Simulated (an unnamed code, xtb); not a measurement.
One start, two levels: Sn(Me)Cl3 (intended: SMILES [CH3][Sn]([Cl])([Cl])[Cl]), torsions set: H6-C1-Sn2-Cl3 = 90 deg.

```xyz
8

C      0.2559    -0.9582     0.8625
Sn    -0.1702     0.6579    -0.5949
Cl    -0.1977    -0.1125    -2.7858
Cl    -2.2456     1.6392    -0.2155
Cl     1.3979     2.3662    -0.5029
H      1.3290    -1.0021     0.9960
H     -0.2436    -0.7053     1.7906
H     -0.1255    -1.8851     0.4501
```
Charge 0, spin multiplicity 1.

With GFN2-xTB as run in xtb the first stationary point (very flat minimum (lowest mode 8 cm⁻¹; its symmetry is not resolved)) lies 0.05 kJ/mol below the start; the intended bonds are there; point group C3.

Task: What does PBE-D3(BJ)/def2-TZVP with def2 ECPs, restricted as run in the unnamed code give from the same start?

Result: The same connectivity: the first stationary point (minimum) lies 4.77 kJ/mol below the start; the intended bonds are there; point group C3v.
Bonds (Å): C1–Sn2 2.138, C1–H6 1.095, C1–H7 1.095, C1–H8 1.095, Sn2–Cl3 2.335, Sn2–Cl4 2.335, Sn2–Cl5 2.335; angles (°): Sn2–C1–H6 108.0, Sn2–C1–H7 108.0, Sn2–C1–H8 108.0, H6–C1–H7 110.9, H6–C1–H8 110.9, H7–C1–H8 110.9, C1–Sn2–Cl3 111.9, C1–Sn2–Cl4 111.9, C1–Sn2–Cl5 111.9, Cl3–Sn2–Cl4 107.0, Cl3–Sn2–Cl5 107.0, Cl4–Sn2–Cl5 107.0.  Bonds are judged by distance (1.2 times the sum of covalent radii, 1.32 for bridging hydrogen, 1.5 where pieces are held stiffly; atoms across a flat four-ring of two O, N, S or halogen bridges, and doubly bridged s-block atoms, are not joined).
